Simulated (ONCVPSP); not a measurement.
# Pseudopotential generation for phosphorus (P): ONCV, PBE, non-relativistic.

| Item | Value |
| --- | --- |
| Element | P (Z = 15) |
| Generator | ONCVPSP 4.0.1 |
| Type | optimised norm-conserving Vanderbilt (ONCV) |
| Functional | PBE |
| Relativity | non-relativistic |
| Frozen core | [Ne] |
| Valence charge | 5 |
| Reference configuration | 3s2 3p3 |
| Partial waves | 3s: rc 1.35 bohr, ncon 4, nbas 9, qcut 6.2 1/bohr, 1 projector; 3p: rc 1.40 bohr, ncon 3, nbas 7, qcut 5.7 1/bohr, 2 projectors, debl 3.6 Ha |
| Local potential | polynomial inside 1.00 bohr (lpopt 5, dvloc0 0 Ha) |
| Core correction | polynomial model core, fcfact 0.75 |

All-electron outer shells of the reference configuration (PBE, non-relativistic, ld1.x):

```
shell  level (eV)  outermost node (bohr)  outermost maximum (bohr)
   2s     -173.06                   0.14                      0.42
   2p     -124.51                      –                      0.36
   3s      -13.90                   0.66                      1.58
   3p       -5.52                   0.64                      1.83
```

Results:

* Cutoffs needed: 10 Ha and 19 Ha (the cutoffs (Ha) at which the residual kinetic energy of the hardest occupied pseudo-wave falls to 1 and 0.1 mHa per electron) The cutoffs count occupied waves only; projector 2 of the p channel, the hardest unoccupied one, needs 92 Ha at the loose tolerance.
* Ghost test: no bound ghost flagged; GHOST(+) flagged for s at 46.2 eV
* Largest excitation error: +212 meV (all-electron minus pseudo) for 3s1 3p0, out of 4 test configurations
* rms error of d²Exc/dni dnj: 1.99 mHa without and 0.32 mHa with the model core

Generation and tests took about 2.2 s on one core of a shared server CPU.
